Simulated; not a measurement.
```yaml
crystal:
  periodic: [false, false, false]
  atoms:
    - {symbol: W, position_ang: [-0.031940, 0.052348, -0.565370]}
    - {symbol: C, position_ang: [-0.044500, -0.014147, 1.209328]}
    - {symbol: H, position_ang: [-0.033906, -0.077075, 2.238696]}
    - {symbol: F, position_ang: [1.840451, 0.127210, -0.956316]}
    - {symbol: F, position_ang: [-0.877523, 1.524952, -0.973971]}
    - {symbol: F, position_ang: [-0.936293, -1.490072, -0.910786]}
basis:
  gaussian: {orbitals: def2-SVPD, final_grid: {core_spheres: 20, valence_spheres: 16, degree: 47}}
total_charge: 1
magnetization: {spin_polarized: true, initial_magnetization: 1}
hamiltonian: {xc: {name: BHLYP}, dispersion: d3bj}
scf: {omitted_lower_state_checks: [starts]}
output: {forces: true}
```

```sh
$ dft run in.yaml --threads 4 --pin off --events-out ev --progress --plain --max-ram 3916MiB
```

Output, abridged:

```
Functional definition: BHLYP
1265 factors; integrals over basis functions are off by at most 1.4e-3 eV
mean field evaluation 1: about -10993.3840 eV, gradient 6.5e1 eV
mean field evaluation 2: about -10945.9760 eV, gradient 1.4e2 eV
mean field evaluation 4: about -11007.1271 eV, gradient 6.4e0 eV
mean field evaluation 8: about -11007.4177 eV, gradient 6.3e-1 eV
mean field evaluation 16: about -11007.4248 eV, gradient 4.9e-2 eV
mean field evaluation 32: about -11007.4281 eV, gradient 1.9e-5 eV
mean field -11007.42814233 eV, -404.5155231278 hartree, gradient 5.1e-6 eV, S^2 0.760646; 0 other end points of the search recorded, 0 dependent functions left out
reference -11007.42833058 eV, -404.5155300460 hartree; 24, 23 occupied and 108, 109 virtual orbitals, 1265 factors
Total energy: -11007.61766625 eV, -404.5224880033 hartree
Atom 0 at    -0.031940     0.052348    -0.565370 Å, force     2.942369    -2.917906    -1.594061 eV/Å
Atom 1 at    -0.044500    -0.014147     1.209328 Å, force     0.017588     0.361349    -0.709335 eV/Å
Atom 2 at    -0.033906    -0.077075     2.238696 Å, force    -0.031251    -0.120175     2.494735 eV/Å
Atom 3 at     1.840451     0.127210    -0.956316 Å, force    -2.445404    -0.108552     0.353654 eV/Å
Atom 4 at    -0.877523     1.524952    -0.973971 Å, force    -1.043484     2.476887    -0.452140 eV/Å
Atom 5 at    -0.936293    -1.490072    -0.910786 Å, force     0.560182     0.308397    -0.092853 eV/Å
Dipole moment:    -0.192616     0.018714     0.605452 e Å
Checks for a lower state left out: starts
```

It took 8 s on 4 threads of INTEL XEON PLATINUM 8581C on a shared host, peak host memory 0.58 GiB.

In the def2 sets W takes a core potential; there is no spin–orbit coupling.

The dipole of an ion depends on the origin.

Hardware: 4 threads of Intel Xeon Platinum 8581C. The machine was shared with other jobs. The program was a development build.
